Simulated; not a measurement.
Initial-state core-level shifts of the rutherfordium ion Rf3+ when its valence configuration changes from [Rn] 5f14 7s1. Method: scalar-relativistic Kohn-Sham, PBE, spin-polarised, spherical densities, point nucleus; open shells are filled with parallel spins first (spin-orbit coupling, left out, can overturn this in heavy ions); computed with a radial shooting solver on a logarithmic mesh with Libxc functionals. Shifts are changes of the shell-averaged eigenvalues in eV (positive: less bound).

| valence | 3p | 4s | 5p | 6p |
|---|---|---|---|---|
| 5f13 7s2 | -9.836 | -9.726 | -9.296 | -5.299 |
| 5f14 7p1 | -1.836 | -1.840 | -1.838 | -1.740 |
| 5f14 6d1 | +1.985 | +1.974 | +1.979 | +1.818 |
| 5f13 6d1 7s1 | -7.596 | -7.503 | -7.083 | -3.306 |
| 5f12 7p3 | -25.309 | -25.059 | -24.037 | -15.260 |
| 5f14 6d0.5 7s0.5 | +1.000 | +0.994 | +0.996 | +0.912 |
| 5f12 6d2 7p1 | -17.211 | -16.999 | -16.039 | -8.148 |
| 5f13.5 7s1.5 | -4.850 | -4.801 | -4.602 | -2.649 |
| 5f13.5 7s0.5 7p1 | -6.640 | -6.594 | -6.393 | -4.329 |

Time and hardware: 10 timed runs behind this needed 0.38 to 0.4 s of wall time each (median 0.39 s), on one thread of Arm Neoverse V2. The hosts were shared, so the times are rough.
